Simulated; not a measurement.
Results of a calculation; reference values are marked as such.
Nb3+, configuration [Kr] 4d2.

Code: a radial shooting solver on a logarithmic mesh with Libxc functionals. Model: Dirac Kohn-Sham, PBEsol, spin-unpolarised, spherical densities, finite nucleus; open shells are shared between the two j in proportion to 2j + 1; Fermi nuclear charge, rms radius 4.324 fm.

Energy parts (hartree):
part                       energy
total                 -3816.27933
kinetic                3950.10544
electron-nucleus      -9175.37870
Hartree                1524.85099
exchange-correlation   -115.85707

Orbitals (lengths in bohr, moments of r in powers of bohr; r(max) is where P^2 peaks):
orbital  occ.  eigenvalue (hartree)   r(max)
1s1/2       2             -691.5706  0.02350
2s1/2       2             -97.71933   0.1334
2p1/2       2             -89.79124   0.1039
2p3/2       4             -86.27507   0.1076
3s1/2       2             -17.25370   0.3959
3p1/2       2             -14.26929   0.3833
3p3/2       4             -13.69924   0.3926
3d3/2       4              -8.42494   0.3327
3d5/2       6              -8.31874   0.3354
4s1/2       2              -3.26483    1.028
4p1/2       2              -2.42804    1.099
4p3/2       4              -2.34705    1.124
4d3/2     0.8              -1.12817    1.392
4d5/2     1.2              -1.11951    1.402
5s1/2       0              -0.93239    2.564
5p1/2       0              -0.73165    2.943
5p3/2       0              -0.71840    2.998

The highest occupied level is 4d5/2 at -30.463 eV. The electron density at the nucleus is 8.236e+04 e/bohr^3.

Run time: the run behind this took 0.13 s (wall time) on one thread (processor not recorded).
